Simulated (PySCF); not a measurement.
**Spinor energies of Rn⁴⁺ (radon, charge +4)**

Start: [Xe] 4f14 5d10 6s2 6p2; 6p1/2 filled at m_j = -1/2, +1/2. Calculated with PySCF 2.14 in x2c-QZVPPall-2c: generalised Hartree-Fock with the X2C-1e Hamiltonian and a Gaussian nucleus; one run each with spin-orbit coupling (SO) switched off, then screened by Boettger's factors.

```csv
spinor shell,electrons,"ε, spin-free (eV)","ε, screened SO (eV)",weight of nominal j (screened SO),"rms radius, screened SO (bohr)"
1s1/2,2,-99028.9,-98976.0,1.000,0.0169
2s1/2,2,-18237.0,-18219.4,1.000,0.0683
2p1/2,2,-15500.9,-17506.2,1.000,0.0575
2p3/2,4,-15500.9,-14750.4,1.000,0.0663
3s1/2,2,-4584.2,-4577.8,1.000,0.174
3p1/2,2,-3799.5,-4255.4,1.000,0.166
3p3/2,4,-3799.5,-3623.7,1.000,0.183
3d3/2,4,-3030.0,-3106.2,1.000,0.160
4s1/2,2,-1168.7,-1165.9,1.000,0.379
4p1/2,2,-907.48,-1022.7,1.000,0.380
4p3/2,4,-907.48,-861.46,1.000,0.416
4d3/2,4,-612.83,-629.56,1.000,0.420
4d5/2,6,-612.83,-598.70,1.000,0.431
4f5/2,6,-290.92,-293.24,1.000,0.439
4f7/2,8,-290.92,-285.89,1.000,0.444
5s1/2,2,-272.59,-271.03,1.000,0.820
5p1/2,2,-193.52,-217.04,1.000,0.866
5p3/2,4,-193.52,-182.84,1.000,0.952
5d3/2,4,-100.12,-102.03,1.000,1.12
5d5/2,6,-100.12,-96.890,1.000,1.15
6s1/2,2,-66.808,-66.288,1.000,1.87
6p1/2,2,-50.300,-52.497,1.000,2.10
```

Task: Where does 3d5/2 lie, and what is the 3d spin-orbit splitting (screened SO)?

Result: At -2973.9 eV, 132.31 eV above 3d3/2.

| quantity | spin-free | screened SO |
| --- | --- | --- |
| E (hartree) | -23533.65972 | -23586.70221 |
| M_J | 0 | 0 |
| ⟨J²⟩ | 2.006 | 0.000 |
| ⟨L²⟩ | 2.003 | 1.542 |
| ⟨S²⟩ | 2.002 | 1.542 |

Breit and QED terms are absent; they matter most for the inner s and p1/2 levels.

Densities and radii are taken from the X2C orbitals without a picture-change correction, which distorts them close to the nucleus.

Without spin-orbit coupling the j labels of p, d and f shells carry no meaning; the spin-free column gives the mean over the occupied spinors of each nl shell.

Of two timed runs behind this, the shorter needed 11 s of wall time and the longer 25 s, on 4 threads of Arm Neoverse V2. The hosts were shared, so the times are rough. Work shared with other runs, such as the integrals, isn't counted.
